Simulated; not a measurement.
The mean radii <r> (bohr) of the occupied orbitals of an atom or ion are listed with their occupations. Calculated with a radial shooting solver on a logarithmic mesh with Libxc functionals: Dirac Kohn-Sham, PBE, spin-unpolarised, spherical densities, point nucleus.

| orbital | occ. | <r> |
|---|---|---|
| 1s1/2 | 2 | 0.01499 |
| 2s1/2 | 2 | 0.06057 |
| 2p1/2 | 0.666667 | 0.04915 |
| 2p3/2 | 1.33333 | 0.05793 |

Name the element and its charge. Open shells, if any, are shared by 2j + 1.

Answer. Z = 86, radon, charge +80: Rn80+ in [He] 2s2 2p2. The 1s radius gives Z: for a bare nucleus <r> = (2 gamma + 1)/(2Z) with gamma = sqrt(1 - (Z/c)^2), 0.01487 bohr for Z = 86, and screening makes it slightly larger (0.01499 here). The occupations add up to 6, and the charge is Z minus that.

Cost: the run behind this needed 0.04 s of wall time on one thread (processor not recorded).
